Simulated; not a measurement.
C4H3F3 can be A, `FC1=CCC1(F)F`, or B, `FCC#CC(F)F`.

Computed with an electronic-structure code on PBE0-D4/def2-TZVP structures; ΔE is electronic, products minus reactants. CCSD(T)/CBS adds triple-zeta CCSD(T) − MP2 to the extrapolated MP2 energy (def2 sets, frozen cores). Functionals use def2-TZVPP.

Task: Which isomer does CCSD(T)/CBS put lower? Give the gap. (An estimate is asked.)

Result: The calculation gave: A, by 59.9 kJ/mol.

Task: Give E(B) − E(A) in kJ/mol with MP2/def2-TZVPP, CCSD/def2-TZVPP, LDA (SPW92), PBE-D4, HF/def2-TZVPP, B2PLYP, PBE0-D4. (Best estimate.)

Result: Computed: MP2/def2-TZVPP 52.2, CCSD/def2-TZVPP 55.6, LDA (SPW92) 100.7, PBE-D4 74.3, HF/def2-TZVPP 38.5, B2PLYP 45.1, PBE0-D4 81.1. None reverses the order clearly.

Task: Does the order hold for the free energy at 298.15 K (harmonic terms from PBE0-D4)? (An estimate is asked.)

Result: Computed: Yes: G(B) − G(A) = +48.8 kJ/mol. Modes under 60 cm⁻¹, often nearly free rotors, make the harmonic entropy too high.

Largest T1 diagnostic: 0.012.

From PBE to PBE0 (25 % exact exchange), in def2-TZVPP and without D4, E(B) − E(A) moves by +7.5 kJ/mol. In def2-TZVPP, CCSD(T) changes the Hartree–Fock value by +19.4 kJ/mol (the triples alone add +2.3 kJ/mol) and MP2 changes it by +13.6 kJ/mol.

Wall-clock times of runs on species here (10 atoms): PBE-D4/def2-TZVPP single point (2 runs), 2.4 to 2.6 s each; CCSD(T)/def2-TZVPP single point (2 runs), 5.6 to 5.7 min each. They ran on 4 threads of Arm Neoverse V1 or Arm Neoverse V2. The hosts were shared, so the times are rough. The program was a development build.
